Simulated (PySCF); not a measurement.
sulfur dioxide (O₂S), singlet, at a GFN2-xTB geometry.

The PySCF input:
```python
from pyscf import gto, scf, ci

mol = gto.Mole()
mol.atom = '''
    S     0.013936   -0.004006    0.377829
    O    -0.033217    1.222429   -0.364198
    O     0.005345   -1.214416   -0.391460
'''
mol.basis = 'aug-cc-pvdz'
mol.charge = 0
mol.spin = 0
mol.verbose = 4
mol.max_memory = 1800
mol.build()

mf = scf.RHF(mol)
mf.kernel()

myci = ci.CISD(mf, frozen=7)
myci.kernel()
print('E(CISD) = %.10f' % myci.e_tot)
```

Problem. What does this run give for the nuclear repulsion energy, SCF-reference HOMO-LUMO gap, SCF-reference dipole moment, SCF-reference Mulliken (on the basis functions themselves) charges in atom order, number of basis functions?

Solution. 
| Item | Result |
|---|---|
| nuclear repulsion energy | 108.3509 Eh |
| SCF-reference HOMO-LUMO gap | 13.56 eV |
| SCF-reference dipole moment | 2.23 D |
| SCF-reference Mulliken (on the basis functions themselves) charges in atom order | S1 1.51, O2 -0.76, O3 -0.76 |
| number of basis functions | 73 |
